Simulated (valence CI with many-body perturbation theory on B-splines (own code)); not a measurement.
**Forbidden lines of Db CI**

Method: configuration interaction combined with many-body perturbation theory (CI+MBPT): three valence electrons over a frozen Dirac-Fock core [He], radial functions for each j: 11 s, 11 p, 9 d, 7 f, 5 g, 2 h, 1 i, with the one-electron correlation potential Σ1 (screened to all orders), the two-electron term Σ2, the three-electron term Σ3, Breit, model QED; selected single and double excitations, second order for the rest (own B-spline code, finite nucleus).

The last digits are not significant, and no measured levels were compared; by estimate large intervals hold to a few tenths of a per cent, small ones and those within an open d or f shell to about a per cent.

Lines 1 to 37 of 37 in falling wavelength, among levels below 290900 × 10³ cm⁻¹, chosen from the decays that carry over 1 % of a level's rate. Wavelengths and rates use the calculated energies. Electric multipoles are in the length gauge, E1 and E2 with the static RPA response of the core. Weak lines are less certain than strong ones. Lines between different terms over intervals too small for the method are left out, as are lines whose strength nearly cancels. The highest levels of a list are the least certain.

Levels are named by their leading jj configuration (3d3/2^4 stands for four electrons in 3d with j = 3/2), which in mixed levels can hold well under half, so a name can repeat and another be missing. Letters in brackets count levels of one name in rising energy.

```
λ vac (Å)                       Upper                       Lower  Type   A (s⁻¹)  Branch %
    1.576  (2s 2p1/2 2p3/2) J=3/2 [a]          (2s 2p1/2^2) J=1/2    M1  2.33e+12      31.9
    1.569      (2s 2p1/2 2p3/2) J=5/2          (2s 2p1/2^2) J=1/2    E2  6.96e+10      69.8
    1.548          (2s 2p3/2^2) J=5/2      (2s 2p1/2 2p3/2) J=5/2    M1  1.93e+12       1.4
    1.545          (2s^2 2p3/2) J=3/2          (2s^2 2p1/2) J=1/2    M1  2.03e+12      39.3
    1.545          (2s^2 2p3/2) J=3/2          (2s^2 2p1/2) J=1/2    E2  9.08e+10       1.8
    1.540          (2s 2p3/2^2) J=5/2  (2s 2p1/2 2p3/2) J=3/2 [a]    M1  1.48e+12       1.1
    1.475      (2s 2p1/2 2p3/2) J=5/2          (2s^2 2p1/2) J=1/2    M2  1.60e+10      16.1
   0.6979  (2s 2p1/2 3p1/2) J=1/2 [a]  (2s 2p1/2 2p3/2) J=3/2 [a]    E2  1.72e+13       1.6
   0.6961          (2s^2 3p1/2) J=1/2          (2s^2 2p3/2) J=3/2    E2  2.21e+13      27.4
   0.6961          (2s^2 3p1/2) J=1/2          (2s^2 2p3/2) J=3/2    M1  2.67e+12       3.3
   0.6192      (2s 2p1/2 3p3/2) J=5/2  (2s 2p1/2 2p3/2) J=3/2 [b]    E2  3.34e+12       3.0
   0.6150      (2s 2p1/2 3p3/2) J=5/2      (2s 2p1/2 2p3/2) J=5/2    E2  7.24e+12       6.5
   0.6149  (2s 2p1/2 3p3/2) J=3/2 [a]  (2s 2p1/2 2p3/2) J=3/2 [a]    E2  9.47e+12       1.8
   0.6143          (2s^2 3p3/2) J=3/2          (2s^2 2p3/2) J=3/2    E2  1.30e+13      10.3
   0.6138      (2s 2p1/2 3p3/2) J=5/2  (2s 2p1/2 2p3/2) J=3/2 [a]    E2  1.39e+12       1.2
   0.4535      (2s 2p1/2 4p3/2) J=5/2      (2s 2p1/2 2p3/2) J=5/2    E2  2.96e+12       1.3
   0.4531          (2s^2 4p3/2) J=3/2          (2s^2 2p3/2) J=3/2    E2  5.32e+12       2.4
   0.4470          (2s^2 4f7/2) J=7/2          (2s^2 2p3/2) J=3/2    E2  5.94e+13       4.0
   0.4424  (2s 2p1/2 3p3/2) J=3/2 [a]          (2s 2p1/2^2) J=1/2    E2  6.23e+12       1.2
   0.4418      (2s 2p1/2 3p3/2) J=5/2          (2s 2p1/2^2) J=1/2    E2  1.28e+13      11.4
   0.4395          (2s^2 3p3/2) J=3/2          (2s^2 2p1/2) J=1/2    E2  1.68e+13      13.3
   0.4395          (2s^2 3p3/2) J=3/2          (2s^2 2p1/2) J=1/2    M1  1.60e+12       1.3
   0.4335  (2s 2p1/2 3d3/2) J=3/2 [a]          (2s^2 2p1/2) J=1/2    E2  3.23e+13       1.3
   0.4330      (2s 2p1/2 3d3/2) J=5/2          (2s^2 2p1/2) J=1/2    E2  9.67e+13       7.5
   0.4327       (2p1/2^2 3d3/2) J=3/2          (2s 2p1/2^2) J=1/2    E2  1.28e+14       9.3
   0.4249  (2s 2p1/2 3d5/2) J=5/2 [b]          (2s^2 2p1/2) J=1/2    E2  1.33e+14       2.0
   0.4248       (2p1/2^2 3d5/2) J=5/2          (2s 2p1/2^2) J=1/2    E2  1.28e+14       1.9
   0.4247      (2s 2p1/2 3d5/2) J=3/2          (2s^2 2p1/2) J=1/2    E2  1.53e+14       2.3
   0.3518      (2s 2p1/2 4p3/2) J=5/2          (2s 2p1/2^2) J=1/2    E2  6.30e+12       2.8
   0.3503          (2s^2 4p3/2) J=3/2          (2s^2 2p1/2) J=1/2    E2  7.79e+12       3.5
   0.3496  (2s 2p1/2 4f5/2) J=5/2 [a]          (2s 2p1/2^2) J=1/2    E2  2.33e+13       1.5
   0.3492  (2s 2p1/2 4f5/2) J=5/2 [b]          (2s 2p1/2^2) J=1/2    E2  3.11e+13       2.0
   0.3492      (2s 2p1/2 4f5/2) J=3/2          (2s 2p1/2^2) J=1/2    E2  5.40e+13       3.4
   0.3477          (2s^2 4f5/2) J=5/2          (2s^2 2p1/2) J=1/2    E2  4.28e+13       2.7
   0.3466      (2s 2p1/2 4d3/2) J=5/2          (2s^2 2p1/2) J=1/2    E2  2.28e+13       2.3
   0.3444  (2s 2p1/2 4d5/2) J=5/2 [b]          (2s^2 2p1/2) J=1/2    E2  3.02e+13       1.0
   0.3444      (2s 2p1/2 4d5/2) J=3/2          (2s^2 2p1/2) J=1/2    E2  4.33e+13       1.5
```

Time and hardware: the run behind this took 1.7 min of wall time on one thread of Arm Neoverse V1. The host was shared with other jobs, which can slow a run.
